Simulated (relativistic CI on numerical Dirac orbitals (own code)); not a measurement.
## Slater and spin-orbit integrals, Np61+

Method of calculation: Dirac-Coulomb-Breit CI, orbitals from a KLI potential per configuration, model QED, unscaled Slater integrals (own radial code, finite nucleus).

Slater integrals F^k, G^k are unscaled and averaged over j, outside the closed core [Ar] 3d10; ζ comes from projecting the Hamiltonian with its Breit term on Σ l·s of the shell.

- 4s2.4p2: F^2(4p,4p) = 341970, ζ(4p) = 1.7896e+06 cm⁻¹; <r>(4p) = 0.2931, <r^2>(4p) = 0.0977 (bohr units).
- 4s.4p3: F^2(4p,4p) = 341960, G^1(4s,4p) = 447140, ζ(4p) = 1.7886e+06 cm⁻¹; <r>(4s) = 0.2824, <r^2>(4s) = 0.09003, <r>(4p) = 0.2931, <r^2>(4p) = 0.0977 (bohr units).
- 4s2.4p.4d: ζ(4p) = 1.7912e+06, F^2(4p,4d) = 338790, G^1(4p,4d) = 413760, G^3(4p,4d) = 266390, ζ(4d) = 217270 cm⁻¹; <r>(4p) = 0.2932, <r^2>(4p) = 0.09775, <r>(4d) = 0.2905, <r^2>(4d) = 0.09668 (bohr units).

Averages of the first 10 configurations, taken without configuration mixing, which lowers the lowest level and can move excited configurations by several eV; other configurations of the list can lie among them:

```csv
Configuration,Parity,States,Average energy above the lowest level (eV)
4s2.4p2,even,15,443.3
4s.4p3,odd,40,819.3
4s2.4p.4d,odd,60,824.6
4p4,even,15,1210.8
4s2.4d2,even,45,1210.4
4s2.4p.4f,even,84,1107.8
4s.4p2.4d,even,300,1194.0
4s2.4f2,even,91,1774.2
4s.4p2.4f,odd,420,1477.4
4p2.4d2,even,675,1951.2
```

Time and hardware: the calculation behind this took 1.6 s (wall time) on one thread (processor not recorded).
